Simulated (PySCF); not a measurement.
Electrostatic solvation of a mixed set.

Level: PBE0/def2-SVPD in PySCF, non-relativistic, each on one gas-phase PBE0-D3(BJ)/def2-SVP geometry that isn't relaxed in the solvent. The solvent is an IEF-PCM continuum (cavity from Bondi-type radii × 1.2). Specific hydrogen bonds and non-electrostatic terms are outside this model. Spin–orbit coupling is left out although an atom past zinc is present.

**Question.** Order them by E(solvent) − E(gas) in tetrahydrofuran (ε = 7.426), most negative first (kcal/mol).
A. `[F:1][CH2:2][c:3]1[cH:4][se:5][cH:6][n:7]1` with F1–C2–C3–C4 2°
B. `[CH3:1][Se:2]/[C:3]([F:4])=[CH:5]/[C:6]#[N:7]` with C1–Se2–C3–F4 -29°
C. `[N:1]#[C:2][C@:3]1([F:4])[CH2:5][CH2:6][Se:7]1` with C2–C3–C5–C6 -97°, C3–C5–C6–Se7 -17°, C5–C6–Se7–C3 14°, C2–C3–Se7–C6 103°

**Answer.** B (-6.4), C (-5.5), A (-4.1).

```json
{"SMILES": "C[Se]/C(F)=C/C#N", "charge": "0", "ΔE (kcal/mol)": "-6.4", "polarisation term (kcal/mol)": "-7.7", "HOMO shift (eV)": "+0.20", "dipole gas (D)": "5.62", "dipole solvent (D)": "7.16", "atoms": "11", "lowest singlet, gas (eV)": "4.51", "lowest singlet, solvent (eV)": "4.37"}
{"SMILES": "N#C[C@]1(F)CC[Se]1", "charge": "0", "ΔE (kcal/mol)": "-5.5", "polarisation term (kcal/mol)": "-6.5", "HOMO shift (eV)": "+0.17", "dipole gas (D)": "4.16", "dipole solvent (D)": "5.27", "atoms": "11", "lowest singlet, gas (eV)": "3.82", "lowest singlet, solvent (eV)": "3.85"}
{"SMILES": "FCc1c[se]cn1", "charge": "0", "ΔE (kcal/mol)": "-4.1", "polarisation term (kcal/mol)": "-4.6", "HOMO shift (eV)": "+0.09", "dipole gas (D)": "1.37", "dipole solvent (D)": "1.77", "atoms": "11", "lowest singlet, gas (eV)": "5.20", "lowest singlet, solvent (eV)": "5.18"}
```

The polarisation term is half the interaction of the solute with the induced surface charges. Singlets are vertical TDDFT energies (frozen core, non-equilibrium response), the lowest in each medium.

Run times: 6 timed runs behind this (TDDFT PBE0/def2-SVPD; inputs of 11 atoms) took 35 to 89 s of wall time each (median 65 s), on one thread (processor not recorded).
